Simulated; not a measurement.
`OC[Si]1(Cl)CS1` + CH₄ → `C[Si]1(Cl)CS1` + CH₃OH  (formal exchange of groups at the Si–C bond)

Calculated with an electronic-structure code (gas phase, PBE0-D4/def2-TZVP geometries, no zero-point term in ΔE). CCSD(T)/CBS is the MP2 limit (def2-TZVPP, def2-QZVPP) plus CCSD(T) − MP2 in def2-TZVPP, frozen cores. This one scheme is used for every species. DFT in def2-TZVPP. One conformer a species, not always the lowest.

```json
{"level": "r2SCAN-D4", "ΔE (kJ/mol)": "-1.6"}
{"level": "PBE0", "ΔE (kJ/mol)": "-5.9"}
{"level": "HF/def2-TZVPP", "ΔE (kJ/mol)": "-18.6"}
{"level": "HF/def2-QZVPP", "ΔE (kJ/mol)": "-19.6"}
```

(1) What does CCSD(T)/CBS give? (An estimate is asked.)

Largest T1 diagnostic among the species: 0.011.

Answers

(1) The calculation gave: -7.1 kJ/mol. The listed levels differ from it by 5.5, 1.2, -11.5, -12.5 kJ/mol.

The D4 term adds +4.4 kJ/mol with B3LYP and +2.5 kJ/mol with PBE0; it sums over pairs of atoms, weighted by their polarisabilities, and B3LYP, whose exchange is more repulsive, gets the larger term. From PBE to PBE0 (25 % exact exchange), in def2-TZVPP and without D4, ΔE moves by −4.9 kJ/mol. In def2-TZVPP, CCSD(T) changes the Hartree–Fock value by +12.5 kJ/mol (the triples alone add +2.9 kJ/mol) and MP2 changes it by +12.3 kJ/mol.

B3LYP here is the variant with VWN-RPA as its local correlation; programs differ in this.

CCSD(T)/CBS has its own doubt, a few kJ/mol and more with outer-core shells, so smaller differences from it don't rank the levels.

Wall times of runs on species here (5 to 11 atoms): PBE0-D4/def2-TZVPP single point (4 runs), 0.25 to 31 s each; CCSD(T)/def2-TZVPP single point (4 runs), 0.55 s to 9.1 min each. They ran on 2 to 4 threads of Arm Neoverse V1 or Intel Xeon at 2.5 GHz (where recorded). Some hosts were shared with other jobs. The program was a development build.
